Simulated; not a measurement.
Np IV, configuration [Rn] 5f4.

Method: Dirac Kohn-Sham, PBE, spin-unpolarised, spherical densities, point nucleus; open shells are shared between the two j in proportion to 2j + 1; speed of light set to 1370.36 atomic units (10 times the physical value, a model run); computed with a radial shooting solver on a logarithmic mesh with Libxc functionals.

Energy parts (Ry):
part                        energy
total                  -52707.7581
kinetic                 52775.9741
electron-nucleus      -124948.2444
Hartree                 20349.6804
exchange-correlation     -885.1682

Orbitals (lengths in bohr, moments of r in powers of bohr; r(90%) holds 90 % of the orbital's charge):
[
 {"orbital": "1s1/2", "occ.": "2", "eigenvalue (Ry)": "-7561.739", "<r^4>": "3.125e-07", "r(90%)": "0.0288", "<1/r>": "92.65", "small-component weight": "1.14e-03"},
 {"orbital": "2s1/2", "occ.": "2", "eigenvalue (Ry)": "-1316.403", "<r^4>": "0.00004876", "r(90%)": "0.104", "<1/r>": "21.99", "small-component weight": "2.56e-04"},
 {"orbital": "2p1/2", "occ.": "2", "eigenvalue (Ry)": "-1274.087", "<r^4>": "0.00003018", "r(90%)": "0.0923", "<1/r>": "22.04", "small-component weight": "2.58e-04"},
 {"orbital": "2p3/2", "occ.": "4", "eigenvalue (Ry)": "-1271.964", "<r^4>": "0.00003034", "r(90%)": "0.0924", "<1/r>": "21.99", "small-component weight": "2.57e-04"},
 {"orbital": "3s1/2", "occ.": "2", "eigenvalue (Ry)": "-334.0473", "<r^4>": "0.001565", "r(90%)": "0.246", "<1/r>": "8.661", "small-component weight": "8.92e-05"},
 {"orbital": "3p1/2", "occ.": "2", "eigenvalue (Ry)": "-313.3218", "<r^4>": "0.001356", "r(90%)": "0.238", "<1/r>": "8.626", "small-component weight": "8.88e-05"},
 {"orbital": "3p3/2", "occ.": "4", "eigenvalue (Ry)": "-312.8411", "<r^4>": "0.001361", "r(90%)": "0.238", "<1/r>": "8.612", "small-component weight": "8.87e-05"},
 {"orbital": "3d3/2", "occ.": "4", "eigenvalue (Ry)": "-274.1756", "<r^4>": "0.0008668", "r(90%)": "0.214", "<1/r>": "8.564", "small-component weight": "8.80e-05"},
 {"orbital": "3d5/2", "occ.": "6", "eigenvalue (Ry)": "-274.0418", "<r^4>": "0.0008679", "r(90%)": "0.214", "<1/r>": "8.560", "small-component weight": "8.80e-05"},
 {"orbital": "4s1/2", "occ.": "2", "eigenvalue (Ry)": "-85.91277", "<r^4>": "0.03009", "r(90%)": "0.512", "<1/r>": "3.927", "small-component weight": "3.20e-05"},
 {"orbital": "4p1/2", "occ.": "2", "eigenvalue (Ry)": "-76.31659", "<r^4>": "0.03089", "r(90%)": "0.517", "<1/r>": "3.851", "small-component weight": "3.11e-05"},
 {"orbital": "4p3/2", "occ.": "4", "eigenvalue (Ry)": "-76.19219", "<r^4>": "0.03099", "r(90%)": "0.517", "<1/r>": "3.846", "small-component weight": "3.11e-05"},
 {"orbital": "4d3/2", "occ.": "4", "eigenvalue (Ry)": "-58.31804", "<r^4>": "0.03210", "r(90%)": "0.524", "<1/r>": "3.697", "small-component weight": "2.91e-05"},
 {"orbital": "4d5/2", "occ.": "6", "eigenvalue (Ry)": "-58.28645", "<r^4>": "0.03213", "r(90%)": "0.524", "<1/r>": "3.695", "small-component weight": "2.91e-05"},
 {"orbital": "4f5/2", "occ.": "6", "eigenvalue (Ry)": "-33.51812", "<r^4>": "0.03253", "r(90%)": "0.527", "<1/r>": "3.462", "small-component weight": "2.59e-05"},
 {"orbital": "4f7/2", "occ.": "8", "eigenvalue (Ry)": "-33.50890", "<r^4>": "0.03255", "r(90%)": "0.527", "<1/r>": "3.461", "small-component weight": "2.59e-05"},
 {"orbital": "5s1/2", "occ.": "2", "eigenvalue (Ry)": "-20.05996", "<r^4>": "0.5266", "r(90%)": "1.04", "<1/r>": "1.826", "small-component weight": "1.03e-05"},
 {"orbital": "5p1/2", "occ.": "2", "eigenvalue (Ry)": "-16.32635", "<r^4>": "0.6372", "r(90%)": "1.10", "<1/r>": "1.737", "small-component weight": "9.44e-06"},
 {"orbital": "5p3/2", "occ.": "4", "eigenvalue (Ry)": "-16.29656", "<r^4>": "0.6394", "r(90%)": "1.10", "<1/r>": "1.735", "small-component weight": "9.43e-06"},
 {"orbital": "5d3/2", "occ.": "4", "eigenvalue (Ry)": "-9.77535", "<r^4>": "1.048", "r(90%)": "1.25", "<1/r>": "1.535", "small-component weight": "7.61e-06"},
 {"orbital": "5d5/2", "occ.": "6", "eigenvalue (Ry)": "-9.76907", "<r^4>": "1.049", "r(90%)": "1.25", "<1/r>": "1.535", "small-component weight": "7.60e-06"},
 {"orbital": "6s1/2", "occ.": "2", "eigenvalue (Ry)": "-4.33307", "<r^4>": "12.70", "r(90%)": "2.32", "<1/r>": "0.7856", "small-component weight": "2.39e-06"},
 {"orbital": "6p1/2", "occ.": "2", "eigenvalue (Ry)": "-3.27375", "<r^4>": "19.96", "r(90%)": "2.60", "<1/r>": "0.7016", "small-component weight": "1.92e-06"},
 {"orbital": "6p3/2", "occ.": "4", "eigenvalue (Ry)": "-3.26881", "<r^4>": "20.04", "r(90%)": "2.60", "<1/r>": "0.7009", "small-component weight": "1.92e-06"},
 {"orbital": "5f5/2", "occ.": "1.71429", "eigenvalue (Ry)": "-2.44203", "<r^4>": "6.233", "r(90%)": "1.93", "<1/r>": "1.067", "small-component weight": "3.92e-06"},
 {"orbital": "5f7/2", "occ.": "2.28571", "eigenvalue (Ry)": "-2.44112", "<r^4>": "6.239", "r(90%)": "1.93", "<1/r>": "1.066", "small-component weight": "3.92e-06"}
]

The highest occupied level is 5f7/2 at -33.213 eV. The density falls to 0.001 e/bohr^3 at r = 3.60 bohr.

Run on one thread of a shared host, so times are rough (Intel(R) Xeon(R) Platinum 8488C): 0.22 s of CPU time, 0.23 s wall, 15 iterations on 2546 mesh points.
